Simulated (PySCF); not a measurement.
Field gradients from PBE0/pcSseg-1 densities (PySCF, non-relativistic) at GFN2-xTB geometries, isolated species, one conformer each; χzz is the principal value of largest magnitude, with Q(14N) = 0.02044 b, Q(17O) = −0.0256 b. Where η is near 1, a small change in the tensor can flip the sign of χzz. GFN2-xTB bond lengths can be off by several hundredths of an ångström, more for odd bonds, and the gradients follow them. These gradients aren't converged with respect to the basis.

Question: These 14N couplings (χzz in MHz, η) are listed in rising order: (-6.181, 0.14); (-5.117, 0.24); (-4.721, 0.02); (-3.844, 0.19); (-1.910, 0.46); (-0.212, 0.38). Assign them to: N1 (nitrile nitrogen) in `[N:1]#[C:2][C@@H:3]1[CH2:4][CH2:5][CH2:6][C@@H:7]2[C@@H:8]([C:9]#[N:10])[C@:11]12[F:12]`; the ammonium nitrogen of `F[C@H]1CC[NH2+]C1`; N5 (pyrrole-type nitrogen) in `[CH3:1][CH2:2][c:3]1[cH:4][n:5]2[c:6]([F:7])[cH:8][cH:9][cH:10][c:11]2[n:12]1`; the nitrogen bound to a thiocarbonyl carbon of `NC(=S)[C@@H](CF)C(F)(F)F`; N6 (pyridine-type nitrogen) in `[CH3:1][C:2](=[O:3])[c:4]1[cH:5][n:6][n:7][cH:8][c:9]1[CH3:10]`; N4 (pyridine-type nitrogen) in `[CH2:1]=[CH:2][c:3]1[n:4][n:5][c:6]([CH:7]2[CH2:8][CH2:9]2)[o:10]1`.

Answer: -6.181 MHz, η 0.14: N6 (pyridine-type nitrogen) in `[CH3:1][C:2](=[O:3])[c:4]1[cH:5][n:6][n:7][cH:8][c:9]1[CH3:10]`; -5.117 MHz, η 0.24: N4 (pyridine-type nitrogen) in `[CH2:1]=[CH:2][c:3]1[n:4][n:5][c:6]([CH:7]2[CH2:8][CH2:9]2)[o:10]1`; -4.721 MHz, η 0.02: N1 (nitrile nitrogen) in `[N:1]#[C:2][C@@H:3]1[CH2:4][CH2:5][CH2:6][C@@H:7]2[C@@H:8]([C:9]#[N:10])[C@:11]12[F:12]`; -3.844 MHz, η 0.19: the nitrogen bound to a thiocarbonyl carbon of `NC(=S)[C@@H](CF)C(F)(F)F`; -1.910 MHz, η 0.46: N5 (pyrrole-type nitrogen) in `[CH3:1][CH2:2][c:3]1[cH:4][n:5]2[c:6]([F:7])[cH:8][cH:9][cH:10][c:11]2[n:12]1`; -0.212 MHz, η 0.38: the ammonium nitrogen of `F[C@H]1CC[NH2+]C1`.

Question: Rank these 17O sites by the size of the quadrupole coupling, smallest first.
A. The amide oxygen of `C[C@@]1(C(N)=O)C=C1CC#N`
B. The N-oxide oxygen of `C#Cc1cc[n+]([O-])c(C)c1`
C. The cyclic ether oxygen of `ClC(Cl)[C@H]1C=CCO1`
D. O7 (sulfonyl oxygen) in `[CH3:1][C@H:2]([C@@H:3]([CH3:4])[SiH3:5])[S:6](=[O:7])(=[O:8])[Cl:9]`
E. The furan-type oxygen of `C=Cc1nnc(C2CC2)o1`

Answer: D (7.606 MHz), E (8.060 MHz), A (9.522 MHz), C (12.35 MHz), B (15.05 MHz).

All sites together:

| nucleus | site | Vzz (au) | η | χzz (MHz) |
| --- | --- | --- | --- | --- |
| 14N | N1 (nitrile nitrogen) in [N:1]#[C:2][C@@H:3]1[CH2:4][CH2:5][CH2:6][C@@H:7]2[C@@H:8]([C:9]#[N:10])[C@:11]12[F:12] | -0.983 | 0.02 | -4.721 |
| 14N | the ammonium nitrogen of F[C@H]1CC[NH2+]C1 | -0.044 | 0.38 | -0.212 |
| 14N | N5 (pyrrole-type nitrogen) in [CH3:1][CH2:2][c:3]1[cH:4][n:5]2[c:6]([F:7])[cH:8][cH:9][cH:10][c:11]2[n:12]1 | -0.398 | 0.46 | -1.910 |
| 14N | the nitrogen bound to a thiocarbonyl carbon of NC(=S)[C@@H](CF)C(F)(F)F | -0.800 | 0.19 | -3.844 |
| 14N | N6 (pyridine-type nitrogen) in [CH3:1][C:2](=[O:3])[c:4]1[cH:5][n:6][n:7][cH:8][c:9]1[CH3:10] | -1.287 | 0.14 | -6.181 |
| 14N | N4 (pyridine-type nitrogen) in [CH2:1]=[CH:2][c:3]1[n:4][n:5][c:6]([CH:7]2[CH2:8][CH2:9]2)[o:10]1 | -1.065 | 0.24 | -5.117 |
| 17O | the amide oxygen of C[C@@]1(C(N)=O)C=C1CC#N | -1.583 | 0.09 | 9.522 |
| 17O | O7 (sulfonyl oxygen) in [CH3:1][C@H:2]([C@@H:3]([CH3:4])[SiH3:5])[S:6](=[O:7])(=[O:8])[Cl:9] | 1.264 | 0.37 | -7.606 |
| 17O | the cyclic ether oxygen of ClC(Cl)[C@H]1C=CCO1 | 2.053 | 0.97 | -12.35 |
| 17O | the N-oxide oxygen of C#Cc1cc[n+]([O-])c(C)c1 | 2.502 | 0.72 | -15.05 |
| 17O | the furan-type oxygen of C=Cc1nnc(C2CC2)o1 | 1.340 | 0.10 | -8.060 |

Time and hardware: 10 timed runs behind this (PBE0/pcSseg-1 NMR shielding; inputs of 14 to 21 atoms) took 30 s to 2.6 min of wall time each (median 50 s), on one thread of various Arm Neoverse and Intel Xeon processors (where recorded). Some hosts were shared with other jobs, which can slow a run.
